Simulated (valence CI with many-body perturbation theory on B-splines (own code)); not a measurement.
## Which ion has this spectrum?

A relativistic CI+MBPT calculation for an atom or ion with 66 electrons gives these levels (cm⁻¹):

```csv
J,Parity,E,g
2,even,0,1.34
0,even,59218,
2,odd,1247373,1.05
0,odd,1264927,
1,odd,1272073,1.11
3,odd,1274273,1.09
4,odd,1539165,1.25
2,odd,1568776,1.23
3,odd,1635144,1.21
1,even,1648099,1.50
1,odd,1659597,1.06
2,even,1675237,1.16
2,odd,2502221,1.49
2,even,2515435,0.77
```

The energies are calculated, and their last digits are not significant.

Problem. Which is it?
A. Db39+
B. Hs42+
C. Sg40+
D. Ds44+

Solution. B. Hs42+, ground level (5s^2 5p1/2^2 5p3/2^2) J=2.

Time and hardware: the run behind this took 7.2 min (wall time) on one thread of Intel Xeon at 2.3 GHz. The host was shared, so the time is rough.
